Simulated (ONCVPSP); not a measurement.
## PBE ONCV dataset for ytterbium (Yb), scalar-relativistic all-electron reference.

ONCVPSP 4.0.1 was run on this input:

```
# ATOM AND REFERENCE CONFIGURATION
# atsym  z   nc   nv     iexc    psfile
  Yb 70.00    9    5        4      upf
#
#   n    l    f
    1    0    2.00
    2    0    2.00
    2    1    6.00
    3    0    2.00
    3    1    6.00
    3    2   10.00
    4    0    2.00
    4    1    6.00
    4    2   10.00
    4    3   13.00
    5    0    2.00
    5    1    6.00
    5    2    1.00
    6    0    2.00
#
# PSEUDOPOTENTIAL AND OPTIMIZATION
# lmax
    3
#
#   l,   rc,      ep,       ncon, nbas, qcut
    0    1.95    0.00    4    8    5.40
    1    2.25    0.00    5    9    6.70
    2    3.35    0.00    3    8    5.20
    3    0.60    0.00    3    7   17.30
#
# LOCAL POTENTIAL
# lloc, lpopt,  rc(5),   dvloc0
    4    4    0.60    4.00
#
# VANDERBILT-KLEINMAN-BYLANDER PROJECTORs
# l, nproj, debl
    0    2    2.90
    1    2    3.00
    2    2    1.70
    3    2    3.50
#
# MODEL CORE CHARGE
# icmod, fcfact, rcfact
    1    0.70    0.00
#
# LOG DERIVATIVE ANALYSIS
# epsh1, epsh2, depsh
   -4.00    5.00    0.02
#
# OUTPUT GRID
# rlmax, drl
    6.00    0.01
#
# TEST CONFIGURATIONS
# ncnf
    4
# nvcnf
#   n    l    f
    5
    4    3   14.00
    5    0    2.00
    5    1    6.00
    5    2    0.00
    6    0    2.00
#
    5
    4    3   14.00
    5    0    2.00
    5    1    6.00
    5    2    0.00
    6    0    1.00
#
    5
    4    3   14.00
    5    0    2.00
    5    1    6.00
    5    2    0.00
    6    0    0.00
#
    5
    4    3   14.00
    5    0    2.00
    5    1    5.00
    5    2    0.00
    6    0    2.00
#
```

Command:

```bash
oncvpsp.x < Yb.dat > Yb.out
```

Output (shortened: citation, most of the input echo, consistency checks and plot data are left out):

```
[... start of the log left out ...]

   3   2       -0.068370       -0.067684     30.66

   4   3       -0.354586       -0.251549    814.51

 Testing for highly-localized positive-energy ghosts
       l    <radius>/rc     E Basis Diag.   E Cutoff

       2        0.163523        1.011225     30.66  WARNING - GHOST(+)

Test configuration 0

   n   l     f        eae           eps        diff
   1   0  2.0000-2250.99505482
   2   0  2.0000 -381.59758084
   2   1  6.0000 -336.31182457
   3   0  2.0000  -86.24646527
   3   1  6.0000  -72.59818079
   3   2 10.0000  -55.99239347
   4   0  2.0000  -17.19641484
   4   1  6.0000  -12.71295355
   4   2 10.0000   -6.81386260
   4   3 13.0000   -0.35324521   -0.35458560   -1.34D-03
   5   0  2.0000   -2.18073494   -2.18073317    1.78D-06
   5   1  6.0000   -1.14000597   -1.14000352    2.45D-06
   5   2  1.0000   -0.06836969   -0.06837047   -7.73D-07
   6   0  2.0000   -0.16808910   -0.16808712    1.98D-06

    Total energies and differences
      AE_ref= -1.40596194D+04  AE_tst= -1.40596194D+04  dif=  0.00D+00
      PS_ref= -2.47594416D+02  PS_tst= -2.47594416D+02  dif= -2.27D-13
      PSP excitation error=  2.27D-13

Test configuration 1

sratom123: lschfb convergence ERROR n,l,iter=   4   3   2
```

The run stopped because the all-electron bound-state solver failed for one shell.

The run took about 3.5 s on one core of a shared server CPU.
